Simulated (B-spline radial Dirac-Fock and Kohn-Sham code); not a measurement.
## Scattering functions of U⁴⁰⁺

System: the U⁴⁰⁺ ion in the configuration [Kr] 4d10 4f6.

Model: Dirac-Fock orbitals of the configuration average with a finite nucleus. Program: a radial atomic solver. f₀ is the Fourier transform of the spherical electron density, S the Waller-Hartree incoherent function, and s = sin θ/λ.

```csv
s (Å⁻¹),f₀,S
0,52.000,0.000
0.05,51.939,0.045
0.07,51.881,0.089
0.08,51.844,0.116
0.1,51.757,0.181
0.12,51.650,0.260
0.15,51.455,0.404
0.19,51.129,0.645
0.23,50.732,0.937
0.28,50.137,1.371
0.34,49.288,1.985
0.42,47.947,2.943
0.51,46.192,4.174
0.63,43.533,5.994
0.77,40.135,8.253
0.94,35.860,11.020
1.15,30.797,14.275
1.41,25.419,17.922
1.73,20.538,21.867
2.11,16.900,25.925
2.59,14.197,30.174
3.17,11.812,34.092
3.89,9.180,37.583
```

f₀ starts at the number of electrons, 52, and has fallen to half at s ≈ 1.38 Å⁻¹. The sum of ⟨r²⟩ over the electrons is 3.314 bohr².

Values without a named source are computed, but for edge energies of neutral atoms, which are taken from tables.
